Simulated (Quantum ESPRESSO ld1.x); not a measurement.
All-electron atom: the californium ion Cf3+ in [Rn] 5f8 7p1 (not the ground configuration).

Calculated with ld1.x of Quantum ESPRESSO 7.5: Dirac Kohn-Sham, PBEsol, spin-unpolarised, spherical densities, point nucleus; open shells fill j = l - 1/2 first.

Energy parts (eV):
total: -900677
kinetic: 1150483
electron-nucleus: -2365939
Hartree: 329215
exchange-correlation: -14436

Orbitals (lengths in bohr, moments of r in powers of bohr; r(max) is where P^2 peaks):
orbital,occ.,eigenvalue (eV),r(max)
1s1/2,2,-135449,0.0072
2s1/2,2,-25951.6,0.044
2p1/2,2,-25063.6,0.032
2p3/2,4,-19793.1,0.040
3s1/2,2,-6708.02,0.125
3p1/2,2,-6306.64,0.115
3p3/2,4,-5072.02,0.134
3d3/2,4,-4457.14,0.103
3d5/2,6,-4216.64,0.107
4s1/2,2,-1797.64,0.276
4p1/2,2,-1614.00,0.271
4p3/2,4,-1281.81,0.308
4d3/2,4,-996.105,0.296
4d5/2,6,-936.587,0.306
4f5/2,6,-560.101,0.256
4f7/2,8,-543.786,0.261
5s1/2,2,-438.728,0.566
5p1/2,2,-364.141,0.575
5p3/2,4,-279.356,0.649
5d3/2,4,-171.163,0.691
5d5/2,6,-158.512,0.714
6s1/2,2,-90.9742,1.17
6p1/2,2,-68.1548,1.27
6p3/2,4,-53.4167,1.47
5f5/2,6,-40.7649,0.851
5f7/2,2,-38.9319,0.872
7p1/2,1,-20.8726,3.09
7p3/2,0,-18.3290,3.51

The highest occupied level is 7p1/2 at -20.873 eV. The density falls to 0.001 e/bohr^3 at r = 4.26 bohr. Summed over all electrons, <r^2> = 58.00 bohr^2, which gives a Langevin (diamagnetic) susceptibility term of -45.9 x 10^-6 cm^3/mol.

Timing: the calculation behind this took 1.8 s on one thread (processor not recorded).
